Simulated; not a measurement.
Results of a calculation; reference values are marked as such.
Ionisation of U, [Rn] 5f3 6d1 7s2, to U+, [Rn] 5f3 7s2, under several functionals. Non-relativistic Kohn-Sham, spin-polarised, spherical densities, point nucleus; open shells are filled with parallel spins first (spin-orbit coupling, left out, can overturn this in heavy ions); a radial shooting solver on a logarithmic mesh with Libxc functionals. The NIST Atomic Spectra Database gives 6.194 eV (measured). Rank these functionals by the error of their Delta-SCF ionisation energy: exchange-only LDA; PBEsol; XLYP; SOGGA; exchange-only B88; AM05.

Answer. From best to worst: exchange-only LDA 6.520 eV (+0.326); exchange-only B88 6.575 eV (+0.381); XLYP 7.144 eV (+0.949); SOGGA 7.315 eV (+1.121); AM05 7.349 eV (+1.155); PBEsol 7.387 eV (+1.193). Relativity is left out here, which matters for elements this heavy. Open shells are spherical and high-spin; term and fine-structure splittings are not resolved.

Time and hardware: 12 timed runs behind this took 0.25 to 0.31 s of wall time each (median 0.28 s), on one thread (processor not recorded).
